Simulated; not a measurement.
## A basis-limit estimate, worked out

An elementary step of C8H8O3Si, closed shell (C₄H₂O₃ (O=C1C=CC(=O)O1) + C₄H₆Si (C1=C[SiH2]C=C1) → C₈H₈O₃Si (O=C1OC(=O)C2C3C=CC([SiH2]3)C12); bonds formed: C1–C6, C4–C7). “Start” is the structure reached by relaxing down from the saddle towards the reactants; PBE0-D4/def2-TZVP structures. The saddle:

| atom | x (Å) | y (Å) | z (Å) |
| --- | --- | --- | --- |
| C1 | -1.4261 | 0.1015 | -0.8167 |
| C2 | -0.6080 | 1.1823 | -1.1057 |
| C3 | 0.7589 | 0.8833 | -1.2780 |
| C4 | 1.1031 | -0.4516 | -1.1352 |
| Si5 | -0.4817 | -1.3933 | -1.4025 |
| C6 | -0.6624 | -0.4812 | 1.2396 |
| C7 | 0.6789 | -0.7749 | 1.0702 |
| C8 | 1.4441 | 0.4100 | 1.4912 |
| O9 | 2.6165 | 0.5774 | 1.6048 |
| O10 | 0.5334 | 1.4124 | 1.7762 |
| C11 | -0.7482 | 0.8899 | 1.7679 |
| O12 | -1.6840 | 1.5188 | 2.1475 |
| H13 | -2.4857 | 0.2382 | -0.6404 |
| H14 | -0.9565 | 2.2095 | -1.0716 |
| H15 | 1.4961 | 1.6730 | -1.3808 |
| H16 | 2.1337 | -0.7721 | -1.2222 |
| H17 | -0.7170 | -1.6351 | -2.8518 |
| H18 | -0.6640 | -2.6588 | -0.6512 |
| H19 | -1.4710 | -1.1787 | 1.3938 |
| H20 | 1.1400 | -1.7504 | 1.0647 |

Computed with an electronic-structure code (basis: def2-TZVPP and def2-QZVPP); correlated methods freeze the cores.

Energies in eV:

| quantity | saddle | start |
| --- | --- | --- |
| Hartree–Fock, triple zeta (X = 3) | -22347.35071 | -22348.85597 |
| Hartree–Fock, quadruple zeta (X = 4) | -22348.20307 | -22349.71428 |
| MP2 correlation, X = 3 | -57.18390 | -55.79070 |
| MP2 correlation, X = 4 | -61.09063 | -59.69717 |
| CCSD(T) correlation, X = 3 | -60.69001 | -59.74398 |

Question: Work out the barrier at the basis limit: extrapolate Hartree–Fock as E(X) = E∞ + A exp(−7.88 √X) and the MP2 correlation as E(X) = E∞ + B X^−2.97 (the exponents that Neese and Valeev fitted for def2-TZVPP and QZVPP), then add CCSD(T) − MP2 in triple zeta.

Answer: Each step is linear, so take the differences first (saddle − start): Hartree–Fock 1.50526 (X = 3) and 1.51121 (X = 4); MP2 correlation -1.39320 and -1.39346; CCSD(T) correlation -0.94603.
Two points give E∞ = E(4) + w [E(4) − E(3)], with w = 1/(exp(7.88 (2 − √3)) − 1) = 0.1377 for Hartree–Fock and w = 1/((4/3)^2.97 − 1) = 0.7407 for the correlation.
Hartree–Fock: 1.51121 + 0.1377 × 0.00595 = 1.5120 eV.
MP2 correlation: -1.39346 + 0.7407 × (-0.00026) = -1.3937 eV.
CCSD(T) − MP2: -0.94603 − (-1.39320) = 0.4472 eV.
Sum: 1.5120 + (-1.3937) + 0.4472 = 0.5655 eV, or 13.04 kcal/mol. Plain CCSD(T) in triple zeta gives 0.5592 eV, so the larger basis shifts the result by 0.0063 eV.

T1 diagnostic: at most 0.016. The restricted Hartree–Fock reference is unstable towards an unrestricted one at one or more of these structures.

For scale, one of the runs: CCSD(T)/def2-TZVPP, 495 basis functions, launched by `dft run in.yaml --threads 4 --pin off --events-out ev --progress --plain --max-ram 66560MiB --backend cuda --devices 0, --max-vram 37GiB`. Time: 66 s of wall clock on 4 CPU threads of an AMD EPYC 7R13 and a share of one NVIDIA H100; the host was shared. Peak host memory: 2.8 GiB.
